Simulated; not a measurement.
The numbers below are computed, except where a source is named.
The nickel ion Ni2+, 26 electrons, occupied as [Ar] 3d(up 4.25, down 3.75) (fractional occupations, a model configuration).

Code: a radial shooting solver on a logarithmic mesh with Libxc functionals. Model: scalar-relativistic Kohn-Sham, LDA (Slater exchange, Perdew-Wang correlation), spin-polarised, spherical densities, point nucleus.

Energy parts (eV):
total: -41281.332
kinetic: 41837.487
electron-nucleus: -98644.624
Hartree: 17165.967
exchange-correlation: -1640.162

Orbitals (lengths in bohr, moments of r in powers of bohr):
| orbital | occ. | eigenvalue (eV) | <r^2> | <r^4> |
|---|---|---|---|---|
| 1s up | 1 | -8215.059 | 0.003947 | 0.00004005 |
| 1s down | 1 | -8215.055 | 0.003947 | 0.00004005 |
| 2s up | 1 | -999.4142 | 0.07111 | 0.008798 |
| 2s down | 1 | -999.1184 | 0.07108 | 0.008791 |
| 2p up | 3 | -863.7488 | 0.05704 | 0.006591 |
| 2p down | 3 | -863.5210 | 0.05702 | 0.006584 |
| 3s up | 1 | -130.5456 | 0.6364 | 0.6606 |
| 3s down | 1 | -129.9949 | 0.6371 | 0.6624 |
| 3p up | 3 | -91.3154 | 0.7180 | 0.9113 |
| 3p down | 3 | -90.7791 | 0.7193 | 0.9156 |
| 3d up | 4.25 | -28.9477 | 1.218 | 3.788 |
| 3d down | 3.75 | -28.4596 | 1.234 | 3.909 |

The highest occupied level is 3d down at -28.460 eV. The density falls to 0.001 e/bohr^3 at r = 2.97 bohr. Summed over all electrons, <r^2> = 15.88 bohr^2, which gives a Langevin (diamagnetic) susceptibility term of -12.6 x 10^-6 cm^3/mol. Spin moment in Bohr magnetons: 0.5.

The calculation behind this took 0.16 s of wall time on one thread (processor not recorded).
